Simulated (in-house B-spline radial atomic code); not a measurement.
Ionisation energies along the 75-electron series, configuration 1s2 2s2 2p6 3s2 3p6 3d10 4s2 4p6 4d10 4f14 5s2 5p6 5d3/2(4) 5d5/2(3), as differences of self-consistent energies. Dirac energy differences include first-order Breit, QED and recoil terms. NIST's values go from ground level to ground level; the uncertainty of those that are theory runs from under 0.1 % in few-electron ions to several per cent in heavy many-electron ones. Computed with an all-electron radial atomic-structure program (B-spline basis): Dirac-Hartree-Fock, jj configuration that fills j = l - 1/2 first, finite nuclei.

A number in brackets counts the electrons of a j subshell.

```csv
ion,configuration after,ionisation energy (eV),IE/(q+1)² (eV),-ε less Coulomb ΔSCF (eV),Breit and QED recoil part (eV),tabulated value (eV),tabulated kind,computed minus tabulated (eV)
Ir2+,[Xe] 4f14 5d3/2(4) 5d5/2(2),28.02,3.113,1.1305,0.023126,28,tabulated theory,0.02
Pt3+,[Xe] 4f14 5d3/2(4) 5d5/2(2),43.12,2.695,1.0488,0.024376,43,tabulated theory,0.12
Au4+,[Xe] 4f14 5d3/2(4) 5d5/2(2),59.94,2.3974,0.99596,0.023963,60,tabulated theory,-0.06
Hg5+,[Xe] 4f14 5d3/2(4) 5d5/2(2),?,?,?,?,?,measured,?
Tl6+,[Xe] 4f14 5d3/2(4) 5d5/2(2),98.18,2.0036,0.93327,0.019019,97.9,tabulated theory,0.28
Pb7+,[Xe] 4f14 5d3/2(4) 5d5/2(2),119.44,1.8662,0.91379,0.014715,120,tabulated theory,-0.56
Bi8+,[Xe] 4f14 5d3/2(4) 5d5/2(2),142.05,1.7538,0.89902,0.009254,143,tabulated theory,-0.95
Po9+,[Xe] 4f14 5d3/2(4) 5d5/2(2),?,?,?,?,?,tabulated theory,?
At10+,[Xe] 4f14 5d3/2(4) 5d5/2(2),191.22,1.5803,0.87887,-0.0050461,192.1,tabulated theory,-0.88
```

**Question.** Fill in the row of Hg5+.

**Answer.** ionisation energy (eV): 78.32; IE/(q+1)² (eV): 2.1755; -ε less Coulomb ΔSCF (eV): 0.95951; Breit and QED recoil part (eV): 0.022128; tabulated value (eV): 76.6; computed minus tabulated (eV): 1.72.

**Question.** Fill in the row of Po9+.

**Answer.** ionisation energy (eV): 165.99; IE/(q+1)² (eV): 1.6599; -ε less Coulomb ΔSCF (eV): 0.88769; Breit and QED recoil part (eV): 0.0026736; tabulated value (eV): 166; computed minus tabulated (eV): -0.01.

Timing: 18 timed runs behind this took 1 to 2.9 s of wall time each (median 1.3 s), on one thread (processor not recorded).
